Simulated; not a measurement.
Program: an electronic-structure code.

Input file:

```yaml
crystal:
  lattice:
    - [7.53, 0.0, 0.0]
    - [-3.765, 6.521171, 0.0]
    - [0.0, 0.0, 12.0]
  atoms:
    - { symbol: B, position: [0.00834342, 0.00092671, 0.08372708] }
    - { symbol: "N", position: [0.22991935, 0.11224464, 0.08304235] }
    - { symbol: B, position: [0.00834363, 0.33382198, 0.08372125] }
    - { symbol: "N", position: [0.22992075, 0.44408287, 0.0830399] }
    - { symbol: B, position: [0.00690249, 0.66665311, 0.08468622] }
    - { symbol: "N", position: [0.22995062, 0.77817749, 0.08275254] }
    - { symbol: B, position: [0.34049915, 0.00166282, 0.08466078] }
    - { symbol: "N", position: [0.56398301, 0.11221737, 0.08267147] }
    - { symbol: B, position: [0.34123708, 0.33382144, 0.08370915] }
    - { symbol: "N", position: [0.56377124, 0.44508853, 0.08465017] }
    - { symbol: B, position: [0.34049918, 0.66524232, 0.08464866] }
    - { symbol: "N", position: [0.56398303, 0.77817068, 0.0826632] }
    - { symbol: B, position: [0.67692863, 0.00166694, 0.08465785] }
    - { symbol: "N", position: [0.89809389, 0.11224943, 0.08303152] }
    - { symbol: B, position: [0.67551131, 0.33526551, 0.08463443] }
    - { symbol: "N", position: [0.89707489, 0.44508731, 0.08468495] }
    - { symbol: B, position: [0.67551385, 0.66665259, 0.08463439] }
    - { symbol: "N", position: [0.89707717, 0.77839284, 0.08468955] }
    - { symbol: Co, position: [0.45321801, 0.88981802, 0.24469394], spin: 2.11 }
magnetization:
  spin_polarized: true
basis:
  ecutwfc: 420.0
kpoints:
  mp_grid: { grid: [2, 2, 1] }
hamiltonian:
  xc: pbe
  dispersion: d3bj
  pseudopotentials: { kind: paw, paw: { folder: soft_1 } }
scf:
  occupations: { method: fermi_dirac, width: 0.02 }
  lower_state_search: "off"
  max_iter: 99
neb:
  images: 5
  f_tol: 0.05
  initial_path: idpp
  max_iterations: 8
  spring: -5.0
  final_atoms:
    - { symbol: B, position: [0.00884719, -1.406e-05, 0.08463439] }
    - { symbol: "N", position: [0.23041051, 0.11172619, 0.08468955] }
    - { symbol: B, position: [0.01026197, 0.33500029, 0.08465785] }
    - { symbol: "N", position: [0.23142723, 0.44558278, 0.08303152] }
    - { symbol: B, position: [0.00884465, 0.66859886, 0.08463443] }
    - { symbol: "N", position: [0.23040823, 0.77842066, 0.08468495] }
    - { symbol: B, position: [0.34023583, -1.354e-05, 0.08468622] }
    - { symbol: "N", position: [0.56328396, 0.11151084, 0.08275254] }
    - { symbol: B, position: [0.34167676, 0.33426006, 0.08372708] }
    - { symbol: "N", position: [0.56325269, 0.44557799, 0.08304235] }
    - { symbol: B, position: [0.34167697, 0.66715533, 0.08372125] }
    - { symbol: "N", position: [0.56325409, 0.77741622, 0.0830399] }
    - { symbol: B, position: [0.67383252, -0.00142433, 0.08464866] }
    - { symbol: "N", position: [0.89731637, 0.11150403, 0.0826632] }
    - { symbol: B, position: [0.67383249, 0.33499617, 0.08466078] }
    - { symbol: "N", position: [0.89731635, 0.44555072, 0.08267147] }
    - { symbol: B, position: [0.67457042, 0.66715479, 0.08370915] }
    - { symbol: "N", position: [0.89710458, 0.77842188, 0.08465017] }
    - { symbol: Co, position: [0.78655135, 1.22315137, 0.24469394] }
  order_check: true
```

Launched with:

```bash
$ dft run input.yaml --threads 2 --pin off --max-ram 5120MiB --backend cpu --events-out ev --progress --plain --runs-dir out
```

Task: Does this input run?

Result: The input was rejected before any iteration.

```
Error: invalid value for `neb.spring`: must be finite and > 0; got -5 eV/Å²
```

Run time: the PBE-D3(BJ) path search behind this (19 atoms in its input) lasted 0.02 s of wall time on 2 threads of Arm Neoverse V2. The host was shared, and the program was a development build.
